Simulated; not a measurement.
Co(sacsac)3 (C15H21CoS6), 43 atoms. Hardware: 2 threads of AMD EPYC 7R13 on a shared host and a share (18 GiB) of an NVIDIA H100 80GB HBM3.

The 6-31G sets use Cartesian d functions. Correlated methods freeze 50 core orbitals; core or outer-core shells of Co are correlated, in sets that lack core-valence functions. Single mean-field runs in def2-SVP, def2-TZVP are fitted with def2-universal-jkfit.

Task: How many basis functions does each of these runs have, and roughly what does it cost? PBE-D4/def2-TZVP, charge 1 doublet, energy, from earlier orbitals; B3LYP-D4/def2-TZVP, charge 0 triplet, energy, from earlier orbitals; r2SCAN-D4/def2-TZVP, charge 1 doublet at the geometry of the charge 0 singlet, energy, from earlier orbitals; PBE0-D4/def2-TZVP, charge 1 doublet, energy, from earlier orbitals; r2SCAN-D4/def2-TZVP, charge 0 singlet, energy, from earlier orbitals; B3LYP-D4/def2-TZVP, charge -1 doublet at the geometry of the charge 0 singlet, energy, from earlier orbitals; MP2/def2-SVP, charge 0 triplet, energy, from earlier orbitals; B3LYP-D4/6-31G, charge 0 triplet, energy; B97M-V/def2-TZVP, charge 0 triplet, energy, from earlier orbitals; PBE-D4/def2-TZVP, charge 1 doublet at the geometry of the charge 0 singlet, energy, from earlier orbitals; PBE with 50 % exact exchange/def2-SVP, charge 0 singlet, energy, from earlier orbitals; B97M-V/def2-TZVP, charge -1 doublet at the geometry of the charge 0 singlet, energy, from earlier orbitals.

Result: Other jobs shared the machine, so times can vary by a factor of up to 3. A dash marks memory too small to be measured apart from the calling script's.

```tsv
run	functions	fitting or Cholesky vectors	wall time	peak host memory (GiB)
PBE with 50 % exact exchange/def2-SVP, charge 0 singlet, energy, from earlier orbitals	454	2535	4.9 s	–
r2SCAN-D4/def2-TZVP, charge 0 singlet, energy, from earlier orbitals	858	2535	7 s	–
PBE-D4/def2-TZVP, charge 1 doublet, energy, from earlier orbitals	858	2535	8.5 s	1.5
B3LYP-D4/6-31G, charge 0 triplet, energy	284	3691	10 s	–
B3LYP-D4/def2-TZVP, charge -1 doublet at the geometry of the charge 0 singlet, energy, from earlier orbitals	858	2535	12 s	–
PBE0-D4/def2-TZVP, charge 1 doublet, energy, from earlier orbitals	858	2535	13 s	–
MP2/def2-SVP, charge 0 triplet, energy, from earlier orbitals	454	4590	15 s	–
B97M-V/def2-TZVP, charge -1 doublet at the geometry of the charge 0 singlet, energy, from earlier orbitals	858	2535	18 s	2
PBE-D4/def2-TZVP, charge 1 doublet at the geometry of the charge 0 singlet, energy, from earlier orbitals	858	2535	18 s	1.5
B3LYP-D4/def2-TZVP, charge 0 triplet, energy, from earlier orbitals	858	2535	18 s	1.5
r2SCAN-D4/def2-TZVP, charge 1 doublet at the geometry of the charge 0 singlet, energy, from earlier orbitals	858	2535	19 s	1.8
B97M-V/def2-TZVP, charge 0 triplet, energy, from earlier orbitals	858	2535	27 s	2.2
```
